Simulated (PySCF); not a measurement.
C2H9NOSi. Atoms are numbered in the order given.

```xyz
14

C      2.1396    -0.9327     0.2384
C      1.1525     0.1502     0.6832
Si    -0.3876     0.2730    -0.3838
N     -1.2236    -1.2306    -0.3122
O     -1.3690     1.5193     0.1655
H      3.0150    -0.9952     0.9052
H      1.6566    -1.9225     0.2190
H      2.5154    -0.7396    -0.7801
H      1.6474     1.1396     0.7082
H      0.8198    -0.0294     1.7238
H     -0.0320     0.5068    -1.8198
H     -1.4758    -1.6094     0.5967
H     -1.9605    -1.4248    -0.9837
H     -0.9939     2.4073     0.1363
```

Coordinates come from a r2SCAN-D4/def2-SVP optimisation. The structure was generated by enumeration; whether it is a known compound was not checked. One conformer was computed; it need not be the lowest.

Calculation: PySCF with M06-2X/def2-TZVP.

ESP charges are fitted to the potential on shells at 1.4 to 2.0 van der Waals radii. Atomic charges (e):

```json
[
 {"atom": "C1", "IAO": "-0.40", "Löwdin": "-0.34", "meta-Löwdin": "-0.32", "Mulliken": "-0.41", "ESP fit": "-0.23"},
 {"atom": "C2", "IAO": "-0.58", "Löwdin": "-0.41", "meta-Löwdin": "-0.47", "Mulliken": "-0.43", "ESP fit": "-0.15"},
 {"atom": "Si3", "IAO": "1.29", "Löwdin": "0.06", "meta-Löwdin": "1.12", "Mulliken": "0.61", "ESP fit": "0.87"},
 {"atom": "N4", "IAO": "-0.87", "Löwdin": "-0.26", "meta-Löwdin": "-0.75", "Mulliken": "-0.69", "ESP fit": "-1.10"},
 {"atom": "O5", "IAO": "-0.83", "Löwdin": "-0.15", "meta-Löwdin": "-0.79", "Mulliken": "-0.56", "ESP fit": "-0.74"},
 {"atom": "H6", "IAO": "0.14", "Löwdin": "0.12", "meta-Löwdin": "0.11", "Mulliken": "0.14", "ESP fit": "0.07"},
 {"atom": "H7", "IAO": "0.14", "Löwdin": "0.12", "meta-Löwdin": "0.11", "Mulliken": "0.15", "ESP fit": "0.07"},
 {"atom": "H8", "IAO": "0.13", "Löwdin": "0.12", "meta-Löwdin": "0.11", "Mulliken": "0.14", "ESP fit": "0.05"},
 {"atom": "H9", "IAO": "0.14", "Löwdin": "0.14", "meta-Löwdin": "0.11", "Mulliken": "0.13", "ESP fit": "0.02"},
 {"atom": "H10", "IAO": "0.14", "Löwdin": "0.14", "meta-Löwdin": "0.11", "Mulliken": "0.15", "ESP fit": "0.06"},
 {"atom": "H11", "IAO": "-0.19", "Löwdin": "-0.04", "meta-Löwdin": "-0.15", "Mulliken": "-0.06", "ESP fit": "-0.16"},
 {"atom": "H12", "IAO": "0.26", "Löwdin": "0.16", "meta-Löwdin": "0.23", "Mulliken": "0.25", "ESP fit": "0.41"},
 {"atom": "H13", "IAO": "0.27", "Löwdin": "0.16", "meta-Löwdin": "0.24", "Mulliken": "0.25", "ESP fit": "0.41"},
 {"atom": "H14", "IAO": "0.36", "Löwdin": "0.17", "meta-Löwdin": "0.35", "Mulliken": "0.32", "ESP fit": "0.40"}
]
```

Q: Give the Mayer and Wiberg (Löwdin basis) orders of the bonds. (Estimate from the structure and the level; the computed values follow.)

A: 
```json
[
 {"bond": "C1–C2", "Mayer": "0.92", "Wiberg": "1.32"},
 {"bond": "C2–Si3", "Mayer": "0.97", "Wiberg": "1.10"},
 {"bond": "Si3–N4", "Mayer": "1.15", "Wiberg": "1.51"},
 {"bond": "Si3–O5", "Mayer": "1.11", "Wiberg": "1.61"},
 {"bond": "C1–H6", "Mayer": "0.97", "Wiberg": "0.91"},
 {"bond": "C1–H7", "Mayer": "0.97", "Wiberg": "0.91"},
 {"bond": "C1–H8", "Mayer": "0.97", "Wiberg": "0.91"},
 {"bond": "C2–H9", "Mayer": "0.94", "Wiberg": "0.85"},
 {"bond": "C2–H10", "Mayer": "0.94", "Wiberg": "0.84"},
 {"bond": "Si3–H11", "Mayer": "0.97", "Wiberg": "0.90"},
 {"bond": "N4–H12", "Mayer": "0.91", "Wiberg": "0.95"},
 {"bond": "N4–H13", "Mayer": "0.91", "Wiberg": "0.95"},
 {"bond": "O5–H14", "Mayer": "0.88", "Wiberg": "1.03"}
]
```
